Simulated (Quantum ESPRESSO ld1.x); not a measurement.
These are the eigenvalues of the occupied orbitals of an atom or ion with whole-number occupations (eV). Method: scalar-relativistic Kohn-Sham, LDA (Slater exchange, Perdew-Zunger correlation), spin-polarised, spherical densities, point nucleus; computed with ld1.x of Quantum ESPRESSO 7.5.

orbital  eigenvalue
1s up       -123218
1s down     -123201
2s up      -28607.5
2s down    -28593.7
2p up      -24960.7
2p down    -24943.6
3s up      -11484.1
3s down    -11439.9
3p up      -10434.1

Which element is it, and in what charge state? The configuration may be excited. Open shells, if any, are filled with parallel spins first.

Answer. Z = 92, uranium, charge +77: U77+ in [Ne] 3s2 3p3. The list shows which subshells hold electrons but not how many an open one holds; the 1s level, -4528.2 hartree, gives Z - s = 95.2 by -(Z - s)^2/2, which with screening and relativity narrows Z to a few neighbours, and the depths of the outer levels then fix element, charge and occupations together.

Timing: the calculation behind this took 0.6 s of wall time on one thread (processor not recorded).
